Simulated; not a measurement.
**Molecular dynamics of Th12HS**

Input file:

```yaml
crystal:
  lattice:
    - [7.184205, 0.0, 0.0]
    - [3.592102, 6.221704, 0.0]
    - [0.0, 0.0, 20.865879]
  atoms:
    - { symbol: Th, position: [0.1666667, 0.1666667, 0.0479251] }
    - { symbol: Th, position: [0.6666667, 0.1666667, 0.0479251] }
    - { symbol: Th, position: [0.1666667, 0.6666667, 0.0479251] }
    - { symbol: Th, position: [0.6666667, 0.6666667, 0.0479251] }
    - { symbol: Th, position: [-0.1666667, 0.3333333, 0.1884866] }
    - { symbol: Th, position: [0.3333333, 0.3333333, 0.1884866] }
    - { symbol: Th, position: [-0.1666667, 0.8333333, 0.1884866] }
    - { symbol: Th, position: [0.3333333, 0.8333333, 0.1884866] }
    - { symbol: Th, position: [0.0, 0.0, 0.3290481] }
    - { symbol: Th, position: [0.5, 0.0, 0.3290481] }
    - { symbol: Th, position: [0.0, 0.5, 0.3290481] }
    - { symbol: Th, position: [0.5, 0.5, 0.3290481] }
    - { symbol: S, position: [0.6858279, 0.1632029, 0.5657012] }
    - { symbol: H, position: [0.5624565, 0.290298, 0.6136263] }
basis:
  ecutwfc: 420.0
kpoints:
  mp_grid: { grid: [2, 2, 1] }
hamiltonian:
  xc: pbe
scf:
  occupations: { method: fermi_dirac, width: 0.1 }
  lower_state_search: "off"
md:
  timestep: 0.5
  n_steps: 360
  ensemble: nve
  initial_velocities: zero
  seed: 506369
  initial_site_velocities:
    - { site: 12, velocity: [0.0, 0.0, -0.021607] }
    - { site: 13, velocity: [0.0, 0.0, -0.021607] }
  constraints: [{ sites: [0, 1, 2, 3] }]
```

Command:

```bash
$ dft run input.yaml --threads 2 --pin off --max-ram 5120MiB --backend cpu --events-out ev --progress --plain --runs-dir out
```

It starts from an unrelaxed structure (largest force component 0.40 eV/Å).

Output, in part (step lines):

```
md step     0: t =     0.00 fs  T =   618.9 K  F+E_penalty+E_count = -159712.88932664 eV  E_kin = 0.800029 eV  conserved = -159712.08929792 eV  (19 SCF iters)
md step     1: t =     0.50 fs  T =   621.7 K  F+E_penalty+E_count = -159712.89295171 eV  E_kin = 0.803653 eV  conserved = -159712.08929853 eV  (7 SCF iters)
md step     2: t =     1.00 fs  T =   624.7 K  F+E_penalty+E_count = -159712.89675727 eV  E_kin = 0.807457 eV  conserved = -159712.08930056 eV  (7 SCF iters)
md step     3: t =     1.50 fs  T =   627.7 K  F+E_penalty+E_count = -159712.90070904 eV  E_kin = 0.811406 eV  conserved = -159712.08930347 eV  (7 SCF iters)
md step     4: t =     2.00 fs  T =   630.9 K  F+E_penalty+E_count = -159712.90475887 eV  E_kin = 0.815452 eV  conserved = -159712.08930647 eV  (7 SCF iters)
md step     5: t =     2.50 fs  T =   634.0 K  F+E_penalty+E_count = -159712.90885742 eV  E_kin = 0.819549 eV  conserved = -159712.08930879 eV  (2 SCF iters)
md step     6: t =     3.00 fs  T =   637.2 K  F+E_penalty+E_count = -159712.91296685 eV  E_kin = 0.823657 eV  conserved = -159712.08930988 eV  (3 SCF iters)
md step     7: t =     3.50 fs  T =   640.4 K  F+E_penalty+E_count = -159712.91707017 eV  E_kin = 0.827761 eV  conserved = -159712.08930937 eV  (3 SCF iters)
[... lines left out ...]
md step   360: t =   180.00 fs  T =  1841.5 K  F+E_penalty+E_count = -159714.46915274 eV  E_kin = 2.380307 eV  conserved = -159712.08884529 eV  (9 SCF iters)
```

The steps, from the saved trajectory:

| time (fs) | T (K) | potential energy less start (eV) | conserved less start (meV/atom) |
| --- | --- | --- | --- |
| 0.0 | 619 | 0.000 | 0.00 |
| 6.0 | 657 | -0.049 | 0.00 |
| 12.0 | 708 | -0.115 | 0.00 |
| 18.0 | 775 | -0.202 | 0.00 |
| 24.0 | 865 | -0.318 | 0.00 |
| 30.0 | 976 | -0.462 | 0.00 |
| 36.0 | 1110 | -0.635 | 0.00 |
| 42.0 | 1257 | -0.824 | 0.00 |
| 48.0 | 1413 | -1.027 | 0.00 |
| 54.0 | 1582 | -1.244 | 0.00 |
| 60.0 | 1772 | -1.491 | 0.00 |
| 66.0 | 1997 | -1.781 | 0.00 |
| 72.0 | 2268 | -2.131 | 0.00 |
| 78.0 | 2584 | -2.540 | 0.00 |
| 84.0 | 2830 | -2.858 | -0.01 |
| 90.0 | 2885 | -2.929 | -0.02 |
| 96.0 | 2673 | -2.655 | -0.02 |
| 102.0 | 2297 | -2.169 | 0.02 |
| 108.0 | 2564 | -2.514 | -0.02 |
| 114.0 | 1682 | -1.379 | -0.36 |
| 120.0 | 2033 | -1.834 | -0.44 |
| 126.0 | 1460 | -1.088 | -0.06 |
| 132.0 | 2723 | -2.722 | -0.13 |
| 138.0 | 3450 | -3.659 | -0.02 |
| 144.0 | 3565 | -3.809 | -0.03 |
| 150.0 | 3426 | -3.628 | 0.00 |
| 156.0 | 3297 | -3.464 | -0.16 |
| 162.0 | 2287 | -2.155 | 0.08 |
| 168.0 | 2796 | -2.815 | -0.05 |
| 174.0 | 2051 | -1.851 | 0.01 |
| 180.0 | 1841 | -1.580 | 0.03 |

All steps were run. The conserved energy stayed within 0.77 meV per atom of its start (net change 0.032 meV per atom), so the integration is sound. A run of 0.18 ps of so small a system gives no equilibrium averages. Limits of this set-up: coarse k mesh, slab without dipole correction, odd electron count without spin.

Mean squared displacements from the first frame to the last: Th 0.04 Å², S 7.63 Å², H 49.87 Å².

Last frame:

```xyz
14
Lattice="7.1842 0.0000 0.0000 3.5921 6.2217 0.0000 0.0000 0.0000 20.8659" Properties=species:S:1:pos:R:3
Th 1.796 1.037 1.000
Th 5.388 1.037 1.000
Th 3.592 4.148 1.000
Th 7.184 4.148 1.000
Th -0.011 2.069 3.888
Th 3.600 2.067 3.886
Th 1.793 5.201 3.890
Th 5.395 5.184 3.807
Th 0.342 -0.197 6.591
Th 3.362 -0.107 6.675
Th 1.746 3.155 6.623
Th 5.360 3.350 6.681
S 5.437 1.105 9.044
H -0.526 2.609 8.590
```

Run time: 46 min on 2 threads of Arm Neoverse V2, on a shared host, peak memory 1.9 GiB.
